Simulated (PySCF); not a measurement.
Species: Pt(allyl)I(PH3), C₃H₈IPPt (singlet state).
Bonds: Pt1–C2, Pt1–C3, Pt1–C4, Pt1–I10, Pt1–P11, C2–C3, C3–C4. Hydrogens: H5, H6 on C2; H7 on C3; H8, H9 on C4; H12, H13, H14 on P11.

The calculation used PySCF, PBE0-D3(BJ)/def2-SVP geometry optimisation, gas phase, def2 core potentials past Kr.

Q: Give the optimised bond lengths and angles.

A: 
| bond | length (pm) |
| --- | --- |
| Pt1–C2 | 216.4 |
| Pt1–C3 | 212.9 |
| Pt1–C4 | 214.3 |
| Pt1–I10 | 266.3 |
| Pt1–P11 | 228.0 |
| C2–C3, C3–C4 | 141.9 |
| C2–H5 and 3 like bonds | 109.5 |
| C3–H7 | 109.6 |
| P11–H12, P11–H13, P11–H14 | 141.8 |

Bonds in one row agree within 1 pm and their mean is given. A selection of angles:
| angle | degrees |
| --- | --- |
| C2–Pt1–C3 | 38.5 |
| C2–Pt1–C4 | 69.1 |
| C2–Pt1–I10 | 98.1 |
| C2–Pt1–P11 | 172.8 |
| C3–Pt1–C4 | 38.9 |
| C3–Pt1–I10 | 131.9 |
| C3–Pt1–P11 | 137.1 |
| C4–Pt1–I10 | 166.1 |
| C4–Pt1–P11 | 104.4 |
| I10–Pt1–P11 | 88.1 |
| Pt1–C2–C3 | 69.4 |
| Pt1–C2–H5 | 102.2 |
| Pt1–C2–H6 | 118.8 |
| C3–C2–H5 | 120.5 |
| C3–C2–H6 | 119.4 |
| H5–C2–H6 | 115.7 |
| Pt1–C3–C2 | 72.1 |
| Pt1–C3–H7 | 114.3 |
| C2–C3–C4 | 118.8 |
| C2–C3–H7 | 119.5 |
| Pt1–C4–H8 | 105.1 |
| C3–C4–H9 | 118.4 |
| Pt1–P11–H12 | 116.9 |
| Pt1–P11–H14 | 121.3 |
| H12–P11–H13 | 99.5 |

Dihedral angles: C2–Pt1–C4–C3 -31° (synclinal). The mirror-image conformer, all signs reversed, is as good.

P11 (phosphorus bonded to Pt and 3 H) is distorted tetrahedral (angles from 98.9° to 121.3°). The C–Pt distances run from 2.129 Å (Pt1–C3) to 2.164 Å (Pt1–C2), a spread of 0.035 Å. Pt1 (platinum bonded to 3 C, I and P) has τ5 = (β − α)/60° = 0.11 from the two widest angles, 172.8° and 166.1° (0 for a square pyramid, 1 for a trigonal bipyramid).

Point group: C1 (no symmetry element, even within 0.4 Å). PBE0-D3(BJ)/def2-SVP frequencies: not computed here.

The PBE0-D3(BJ)/def2-SVP geometry optimisation behind this (14 atoms in its input) took 5.1 min (wall time) on one thread of Arm Neoverse N1, with a peak memory of 0.64 GiB. The host was shared with other jobs.
